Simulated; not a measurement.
Program: an electronic-structure code.

Input file:

```yaml
crystal:
  periodic: [false, false, false]
  atoms:
    - { symbol: W, position_ang: [-0.463329, -0.469473, 0.304883] }
    - { symbol: F, position_ang: [0.166442, 0.152544, 1.994014] }
    - { symbol: H, position_ang: [1.038345, -0.114198, -0.249758] }
    - { symbol: H, position_ang: [-0.088303, 1.027442, -0.249174] }
    - { symbol: H, position_ang: [-1.779226, 0.233223, -0.491118] }
    - { symbol: H, position_ang: [0.21976, -1.794355, -0.493738] }
    - { symbol: H, position_ang: [-0.231536, -0.242493, -1.331634] }
    - { symbol: Cl, position_ang: [2.313294, 2.437211, 1.767777] }
    - { symbol: H, position_ang: [1.466554, 1.522398, 2.116546] }
basis:
  gaussian: { orbitals: def2-SVP }
hamiltonian:
  xc: pbe0
  dispersion: d4
neb:
  order_check: false
  images: 6
  f_tol: 0.05
  max_iterations: 8
  climbing: false
  final_atoms:
    - { symbol: W, position_ang: [0.23320418, 0.24392214, -0.36734382] }
    - { symbol: F, position_ang: [0.20511957, 0.21742369, 2.29254474] }
    - { symbol: H, position_ang: [1.37759836, -0.66949352, 0.40474808] }
    - { symbol: H, position_ang: [-0.70559747, 1.36738838, 0.40496902] }
    - { symbol: H, position_ang: [-1.35727775, -0.14049522, 0.02876123] }
    - { symbol: H, position_ang: [-0.11584478, -1.35457672, 0.02915124] }
    - { symbol: H, position_ang: [0.34369187, 0.35683897, -2.07593319] }
    - { symbol: Cl, position_ang: [1.80088432, 1.84675401, 0.3807218] }
    - { symbol: H, position_ang: [0.86022271, 0.88453726, 2.2701789] }
  initial_path:
    images:
      - { positions_ang: [[-0.463329, -0.469473, 0.304883], [0.166442, 0.152544, 1.994014], [1.038345, -0.114198, -0.249758], [-0.088303, 1.027442, -0.249174], [-1.779226, 0.233223, -0.491118], [0.21976, -1.794355, -0.493738], [-0.231536, -0.242493, -1.331634], [2.313294, 2.437211, 1.767777], [1.466554, 1.522398, 2.116546]] }
      - { positions_ang: [[-0.3324154, -0.33660347, 0.21999867], [0.1255533, 0.11576753, 2.05498778], [1.23159606, -0.0834234, -0.18252441], [-0.06403357, 1.22400922, -0.18207513], [-1.76372901, 0.16591004, -0.34222254], [0.15499919, -1.77433544, -0.34412611], [-0.17320694, -0.18078662, -1.44028895], [2.15960718, 2.26823548, 1.49393258], [1.30363019, 1.35352567, 2.09011612]] }
      - { positions_ang: [[-0.20150181, -0.20373393, 0.13511433], [0.08466461, 0.07899105, 2.11596155], [1.42484712, -0.0526488, -0.11529082], [-0.03976413, 1.42057644, -0.11497626], [-1.74823203, 0.09859707, -0.19332709], [0.09023837, -1.75431588, -0.19451422], [-0.11487788, -0.11908024, -1.5489439], [2.00592036, 2.09925996, 1.22008816], [1.14070638, 1.18465333, 2.06368625]] }
      - { positions_ang: [[-0.07058821, -0.0708644, 0.05023], [0.04377591, 0.04221458, 2.17693533], [1.61809819, -0.0218742, -0.04805724], [-0.0154947, 1.61714365, -0.0478774], [-1.73273504, 0.03128411, -0.04443163], [0.02547756, -1.73429632, -0.04490233], [-0.05654882, -0.05737386, -1.65759886], [1.85223354, 1.93028443, 0.94624374], [0.97778256, 1.015781, 2.03725637]] }
      - { positions_ang: [[0.02891653, 0.03104919, -0.04580241], [0.04930128, 0.0514831, 2.21958258], [1.66656295, -0.10120213, 0.04544363], [-0.10367962, 1.66570742, 0.04557161], [-1.67245672, -0.02210421, 0.02983683], [-0.02246598, -1.67147085, 0.02979614], [0.02562659, 0.02824499, -1.76392731], [1.77903216, 1.84593343, 0.748093], [0.89116381, 0.92465804, 2.05920393]] }
      - { positions_ang: [[0.09701241, 0.10200684, -0.15298288], [0.10124071, 0.10679663, 2.2439033], [1.57024142, -0.29063259, 0.16521178], [-0.30431891, 1.56626774, 0.16537075], [-1.56739706, -0.06156788, 0.0294783], [-0.05359225, -1.56583947, 0.02958117], [0.13164835, 0.13777632, -1.86792927], [1.78631621, 1.84620696, 0.62563593], [0.88085011, 0.91128445, 2.12952892]] }
      - { positions_ang: [[0.16510829, 0.17296449, -0.26016335], [0.15318014, 0.16211016, 2.26822402], [1.47391989, -0.48006305, 0.28497993], [-0.50495819, 1.46682806, 0.28516988], [-1.4623374, -0.10103155, 0.02911976], [-0.08471851, -1.4602081, 0.02936621], [0.23767011, 0.24730764, -1.97193123], [1.79360026, 1.84648049, 0.50317886], [0.87053641, 0.89791086, 2.19985391]] }
      - { positions_ang: [[0.23320418, 0.24392214, -0.36734382], [0.20511957, 0.21742369, 2.29254474], [1.37759836, -0.66949352, 0.40474808], [-0.70559747, 1.36738838, 0.40496902], [-1.35727775, -0.14049522, 0.02876123], [-0.11584478, -1.35457672, 0.02915124], [0.34369187, 0.35683897, -2.07593319], [1.80088432, 1.84675401, 0.3807218], [0.86022271, 0.88453726, 2.2701789]] }
  spring: -5.0
```

Command:

```bash
$ dft run input.yaml --threads 2 --pin off --max-ram 3072MiB --backend cpu --events-out ev --progress --plain --runs-dir out
```

What happens when this is run?

The program refused the input.

```
Error: invalid value for `neb.spring`: must be finite and > 0; got -5 eV/Å²
```

A run of the PBE0-D4/def2-SVP path search behind this (9 atoms in its input) lasted 0.02 s of wall time on 2 threads of Arm Neoverse V2. The host was shared, and the program was a development build.
